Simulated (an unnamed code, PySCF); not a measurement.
Species: SbCl, net charge 0, triplet state. 
Geometry from a B3LYP-D3(BJ)/def2-TZVP (unnamed code) optimisation:
```xyz
2

Sb     0.0000     0.0000    -0.5910
Cl     0.0000     0.0000     1.7731
```
Charge 0, spin multiplicity 3.

Total electronic energies in hartree. Correlated levels leave the core frozen; radicals and triplets are spin-unrestricted; no spin-orbit term is included. Frozen are the shells of the preceding noble gas and the d and f shells that filled before the atom's block. Past Kr the def2 sets carry scalar-relativistic core potentials. STO-3G rows are all-electron and non-relativistic. Basis-set limits of correlation are two-point, X^-3; Hartree-Fock from the larger set. [CCSD(T)-MP2]/basis is that difference in the basis named.

```json
[
 {"level": "HF-D4/def2-TZVPD", "program": "PySCF + dftd4", "energy (Eh)": "-698.82501"},
 {"level": "RI-HF/def2-QZVPP", "program": "unnamed code", "energy (Eh)": "-698.83370"},
 {"level": "BLYP-D4/def2-TZVPD", "program": "unnamed code + dftd4", "energy (Eh)": "-700.43926"},
 {"level": "TPSS/def2-TZVPD", "program": "PySCF", "energy (Eh)": "-700.40862"},
 {"level": "r2SCAN/def2-TZVPD", "program": "unnamed code", "energy (Eh)": "-700.54787"},
 {"level": "B3LYP-D3(BJ)/def2-TZVPD", "program": "unnamed code + dftd3", "energy (Eh)": "-700.58193"},
 {"level": "PBE0/def2-TZVPD", "program": "unnamed code", "energy (Eh)": "-700.33873"},
 {"level": "PW6B95-D3(BJ)/def2-TZVPD", "program": "PySCF + dftd3", "energy (Eh)": "-700.98362"},
 {"level": "LC-wPBE-D4/def2-TZVPD", "program": "unnamed code + dftd4", "energy (Eh)": "-700.38555"},
 {"level": "PBE-QIDH/def2-TZVPD", "program": "unnamed code", "energy (Eh)": "-699.97003"},
 {"level": "MP2/def2-TZVPPD", "program": "unnamed code", "energy (Eh)": "-699.08443"},
 {"level": "SCS-MP2/def2-TZVPP", "program": "unnamed code", "energy (Eh)": "-699.07680"},
 {"level": "CCSD(T)/STO-3G", "program": "unnamed code", "energy (Eh)": "-6706.01024"},
 {"level": "RI-MP2/CBS(def2-TZVPP,def2-QZVPP)+[CCSD(T)-MP2]/def2-SVP", "program": "unnamed code", "energy (Eh)": "-699.1734"},
 {"level": "CCSD(T)/CBS(def2-TZVPPD,def2-QZVPPD)", "program": "unnamed code", "energy (Eh)": "-699.1838"}
]
```

Totals of different functionals don't rank their quality; only differences between species are comparable.
